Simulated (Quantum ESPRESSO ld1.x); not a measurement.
Input file for ld1.x (Quantum ESPRESSO 7.5):

```
 &input
    atom='Gd',
    iswitch=1,
    rel=1,
    lsd=1,
    dft='PW',
    config='[Kr] 4d10 4f3',
    verbosity='high',
    prefix='ld1',
    max_out_wfc=37,
    file_charge='ld1.rho',
 /
```

Command: `OMP_NUM_THREADS=1 ld1.x < ld1.in > ld1.out`

It prints:

```
     Program LD1 v.7.5 starts

     --------------------------- All-electron run ----------------------------

     scalar relativistic calculation

     atomic number is 64.00
     dft =PW   lsd =1 sic =0 latt =0  beta=0.20 tr2=1.0E-14
     Exchange-correlation= PW
                           (   1   4   0   0   0   0   0)
     mesh =2097 r(mesh) = 100.39545 a.u. xmin = -8.00 dx = 0.00800
     1 Ry =  13.60569312 eV, c = 137.03599908

     n l     nl                  e(Ry)          e(Ha)          e(eV)
     1 0     1S 1( 1.00)   -3702.381399451   -1851.190699726 -50373.4651452
     2 0     2S 1( 1.00)    -630.653038354    -315.326519177  -8580.4717069
     2 1     2P 1( 3.00)    -563.988584812    -281.994292406  -7673.4556098
     3 0     3S 1( 1.00)    -157.807707220     -78.903853610  -2147.0832369
     3 1     3P 1( 3.00)    -137.151120713     -68.575560356  -1866.0360599
     4 0     4S 1( 1.00)     -49.371867822     -24.685933911   -671.7384825
     4 1     4P 1( 3.00)     -42.409697424     -21.204848712   -577.0133286
     3 2     3D 1( 5.00)    -109.818013281     -54.909006641  -1494.1501881
     4 2     4D 1( 5.00)     -32.751024970     -16.375512485   -445.6003952
     4 3     4F 1( 3.00)     -22.011059514     -11.005529757   -299.4757211
     1 0     1S 2( 1.00)   -3702.382310456   -1851.191155228 -50373.4775401
     2 0     2S 2( 1.00)    -630.648148645    -315.324074322  -8580.4051790
     2 1     2P 2( 3.00)    -563.985376052    -281.992688026  -7673.4119524
     3 0     3S 2( 1.00)    -157.674613760     -78.837306880  -2145.2724081
     3 1     3P 2( 3.00)    -137.019380309     -68.509690154  -1864.2436404
     4 0     4S 2( 1.00)     -49.107416563     -24.553708281   -668.1404398
     4 1     4P 2( 3.00)     -42.150560690     -21.075280345   -573.4875937
     3 2     3D 2( 5.00)    -109.715138274     -54.857569137  -1492.7505023
     4 2     4D 2( 5.00)     -32.497086572     -16.248543286   -442.1453873
     4 3     4F 2( 0.00)     -21.753398383     -10.876699192   -295.9700628

     final scf error:  1.5E-15 reached in  26 iterations

     Etot =  -22385.292597 Ry,  -11192.646299 Ha, -304567.421545 eV
     Total magnetization:    3.00 Bohr mag.

     Ekin =   24043.334068 Ry,   12021.667034 Ha,  327126.224984 eV
     Encl =  -53474.731814 Ry,  -26737.365907 Ha, -727560.790894 eV
     Eh   =    7505.738937 Ry,    3752.869469 Ha,  102120.780639 eV
     Exc  =    -459.633788 Ry,    -229.816894 Ha,   -6253.636274 eV

     normalization and overlap integrals

     s(1S/1S) =  1.000000  <r> =   0.0219  <r2> =    0.0007  r(max) =   0.0140
     s(1S/2S) = -0.022906
     s(1S/3S) = -0.009923
     s(1S/4S) = -0.004884
     s(2S/2S) =  1.000000  <r> =   0.0933  <r2> =    0.0103  r(max) =   0.0793
     s(2S/3S) = -0.006232
     s(2S/4S) = -0.002934
     s(2P/2P) =  1.000000  <r> =   0.0824  <r2> =    0.0083  r(max) =   0.0639
     s(2P/3P) = -0.005021
     s(2P/4P) = -0.002253
     s(3S/3S) =  1.000000  <r> =   0.2446  <r2> =    0.0683  r(max) =   0.2243
     s(3S/4S) = -0.002067
     s(3P/3P) =  1.000000  <r> =   0.2430  <r2> =    0.0684  r(max) =   0.2207
     s(3P/4P) = -0.001777
     s(4S/4S) =  1.000000  <r> =   0.5436  <r2> =    0.3328  r(max) =   0.5113
     s(4P/4P) =  1.000000  <r> =   0.5706  <r2> =    0.3691  r(max) =   0.5321
     s(3D/3D) =  1.000000  <r> =   0.2211  <r2> =    0.0574  r(max) =   0.1793
     s(3D/4D) = -0.001305
     s(4D/4D) =  1.000000  <r> =   0.6037  <r2> =    0.4189  r(max) =   0.5450
     s(4F/4F) =  1.000000  <r> =   0.6453  <r2> =    0.4882  r(max) =   0.5154
     s(1S/1S) =  1.000000  <r> =   0.0219  <r2> =    0.0007  r(max) =   0.0140
     s(1S/2S) = -0.022906
     s(1S/3S) = -0.009930
     s(1S/4S) = -0.004880
     s(2S/2S) =  1.000000  <r> =   0.0933  <r2> =    0.0103  r(max) =   0.0793
     s(2S/3S) = -0.006236
     s(2S/4S) = -0.002931
     s(2P/2P) =  1.000000  <r> =   0.0824  <r2> =    0.0083  r(max) =   0.0639
     s(2P/3P) = -0.005025
     s(2P/4P) = -0.002250
     s(3S/3S) =  1.000000  <r> =   0.2444  <r2> =    0.0683  r(max) =   0.2243
     s(3S/4S) = -0.002067
     s(3P/3P) =  1.000000  <r> =   0.2429  <r2> =    0.0684  r(max) =   0.2207
     s(3P/4P) = -0.001776
     s(4S/4S) =  1.000000  <r> =   0.5438  <r2> =    0.3331  r(max) =   0.5113
     s(4P/4P) =  1.000000  <r> =   0.5709  <r2> =    0.3695  r(max) =   0.5321
     s(3D/3D) =  1.000000  <r> =   0.2209  <r2> =    0.0573  r(max) =   0.1793
     s(3D/4D) = -0.001304
     s(4D/4D) =  1.000000  <r> =   0.6043  <r2> =    0.4198  r(max) =   0.5494
     s(4F/4F) =  1.000000  <r> =   0.6473  <r2> =    0.4916  r(max) =   0.5195

     ------------------------ End of All-electron run ------------------------
```

Run on one thread of a shared host, so times are rough (Intel(R) Xeon(R) Processor @ 2.60GHz): 0.58 s of CPU time, 1.6 s wall, 26 iterations on 2097 mesh points.
